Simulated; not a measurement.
Reaction (ligand exchange at a B–C bond): `BCBCl` + `CB[SiH2]S` → `BS[SiH2]BC` + `CBCl`

Gas-phase electronic energies from the program, PBE0-D4/def2-TZVP geometries. CCSD(T)/CBS adds triple-zeta CCSD(T) − MP2 to the extrapolated MP2 energy (def2 sets, frozen cores). DFT in def2-TZVPP. B3LYP here is the variant with VWN-RPA as its local correlation; programs differ in this. Each species was taken in one conformer, which may not be the lowest.

**Question.** Is it downhill or uphill in electronic energy at CCSD(T)/CBS, and by how much? (Best estimate.)

**Answer.** The program gave: Downhill: ΔE = -18.8 kcal/mol.

**Question.** What do these levels give: B3LYP-D4, B2PLYP, PBE, MP2/def2-TZVPP, CCSD/def2-TZVPP, CCSD/CBS(def2)? (Best estimate.)

**Answer.** The program gave: B3LYP-D4 -19.2, B2PLYP -19.0, PBE -19.6, MP2/def2-TZVPP -19.5, CCSD/def2-TZVPP -18.0, CCSD/CBS(def2) -17.9 kcal/mol.

Largest T1 diagnostic among the species: 0.014.

In def2-TZVPP, CCSD(T) changes the Hartree–Fock value by −2.4 kcal/mol (the triples alone add −0.8 kcal/mol) and MP2 changes it by −3.0 kcal/mol. From PBE to PBE0 (25 % exact exchange), in def2-TZVPP and without D4, ΔE moves by +0.9 kcal/mol.

Wall-clock times of runs on species here (7 to 13 atoms): PBE0-D4/def2-TZVPP single point (4 runs), 1.9 to 6.5 s each; CCSD(T)/def2-TZVPP single point (4 runs), 13 s to 6 min each. They ran on 2 to 4 threads of various Arm Neoverse processors (where recorded). Some hosts were shared, so the times are rough. The program was a development build.
